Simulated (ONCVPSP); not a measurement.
# plutonium: what ONCVPSP 4.0.1 does with a changed input

Command:

```bash
oncvpsp.x < Pu.dat > Pu.out
```

Input:

```
# ATOM AND REFERENCE CONFIGURATION
# atsym  z   nc   nv     iexc    psfile
  Pu 94.00   13    4        4      upf
#
#   n    l    f
    1    0    2.00
    2    0    2.00
    2    1    6.00
    3    0    2.00
    3    1    6.00
    3    2   10.00
    4    0    2.00
    4    1    6.00
    4    2   10.00
    4    3   14.00
    5    0    2.00
    5    1    6.00
    5    2   10.00
    5    3    6.00
    6    0    2.00
    6    1    6.00
    7    0    2.00
#
# PSEUDOPOTENTIAL AND OPTIMIZATION
# lmax
    3
#
#   l,   rc,      ep,       ncon, nbas, qcut
    0    2.55    0.00    4    7    4.80
    1    2.55    0.00    3    8    6.60
    2    2.55    0.39    4    8    3.80
    3    1.65    0.00    4    8    8.80
#
# LOCAL POTENTIAL
# lloc, lpopt,  rc(5),   dvloc0
    3    5    1.65    0.00
#
# VANDERBILT-KLEINMAN-BYLANDER PROJECTORs
# l, nproj, debl
    0    3    0.50
    1    2    1.00
    2    1    3.40
    3    0    2.10
#
# MODEL CORE CHARGE
# icmod, fcfact, rcfact
    2    0.20    0.75
#
# LOG DERIVATIVE ANALYSIS
# epsh1, epsh2, depsh
   -3.00    5.00    0.02
#
# OUTPUT GRID
# rlmax, drl
    6.00    0.00
#
# TEST CONFIGURATIONS
# ncnf
    4
# nvcnf
#   n    l    f
    4
    5    3    6.00
    6    0    2.00
    6    1    6.00
    7    0    1.00
#
    4
    5    3    6.00
    6    0    2.00
    6    1    6.00
    7    0    0.00
#
    4
    5    3    5.00
    6    0    2.00
    6    1    6.00
    7    0    0.00
#
    5
    5    3    6.00
    6    0    2.00
    6    1    6.00
    7    0    0.00
    6    2    1.00
#
```

This is an input that runs to its end, with one change: drl set to zero. The unchanged file is no sound one. Note: ghosts flagged at negative energy: s at -21.8 eV; GHOST(+) flagged for d at 28.3 eV, p at 31.0 eV. A true bound ghost makes a file unfit for plane-wave use.

Question: How does the run end?

Answer: The program refuses the input: "test_data: must have drl > 0.0".

```
ONCVPSP  (Optimized Norm-Conservinng Vanderbilt PSeudopotential)
scalar-relativistic version 4.0.1

test_data: must have drl > 0.0
ERROR: test_data found   1 ERROR; stopping
```
